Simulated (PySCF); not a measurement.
Geometry:
```json
{"atom": "W1", "x (Å)": "-0.003", "y (Å)": "-0.002", "z (Å)": "-0.320"}
{"atom": "C2", "x (Å)": "-0.002", "y (Å)": "-0.008", "z (Å)": "1.790"}
{"atom": "N3", "x (Å)": "-0.002", "y (Å)": "-0.013", "z (Å)": "2.963"}
{"atom": "H4", "x (Å)": "0.002", "y (Å)": "-0.017", "z (Å)": "3.964"}
{"atom": "C5", "x (Å)": "0.000", "y (Å)": "0.003", "z (Å)": "-2.377"}
{"atom": "O6", "x (Å)": "0.003", "y (Å)": "0.005", "z (Å)": "-3.523"}
{"atom": "C7", "x (Å)": "2.065", "y (Å)": "-0.015", "z (Å)": "-0.305"}
{"atom": "O8", "x (Å)": "3.209", "y (Å)": "-0.021", "z (Å)": "-0.293"}
{"atom": "C9", "x (Å)": "-2.070", "y (Å)": "0.011", "z (Å)": "-0.313"}
{"atom": "O10", "x (Å)": "-3.214", "y (Å)": "0.019", "z (Å)": "-0.307"}
{"atom": "C11", "x (Å)": "0.012", "y (Å)": "2.066", "z (Å)": "-0.304"}
{"atom": "O12", "x (Å)": "0.020", "y (Å)": "3.210", "z (Å)": "-0.296"}
{"atom": "C13", "x (Å)": "-0.016", "y (Å)": "-2.069", "z (Å)": "-0.319"}
{"atom": "O14", "x (Å)": "-0.024", "y (Å)": "-3.213", "z (Å)": "-0.317"}
```

Geometry: PBE0-D3(BJ)/def2-SVP; GIAO absolute shieldings from PySCF, gas phase, scalar relativity only through the core potential, averaged over equivalent atoms.

At KT2/pcSseg-1 (def2-TZVP on W) (249 basis functions, 3 min wall time on 1 thread of an AMD EPYC, shared host):
| atoms | σ (ppm) |
| --- | --- |
| C5 | -7.5 |
| C7/C9/C11/C13 | -6.8 |
| C2 | 30.0 |
| N3 | 103.8 |
| H4 | 26.64 |
| O6 | -60.8 |
| O8/O10/O12/O14 | -59.3 |

Task: Predict the values at PBE0/pcSseg-1 (def2-TZVP on W) on the same geometry.

Result: 
| atoms | σ at PBE0/pcSseg-1 (def2-TZVP on W) | change |
| --- | --- | --- |
| C5 | -29.1 | -21.6 |
| C7/C9/C11/C13 | -28.6 | -21.8 |
| C2 | 9.7 | -20.3 |
| N3 | 91.9 | -11.9 |
| H4 | 27.12 | +0.48 |
| O6 | -78.1 | -17.3 |
| O8/O10/O12/O14 | -77.5 | -18.2 |

The largest change is at C7/C9/C11/C13 (carbon bonded to O, W). Cost: 249 basis functions, 3.1 min wall time on 1 thread of an AMD EPYC, shared host. The order of the carbon signals is the same at both levels.

W is described by an effective core potential, so it has no shielding of its own here; spin–orbit effects on the atoms bonded to it, which can be large, are absent, and the values of these neighbours are rough.
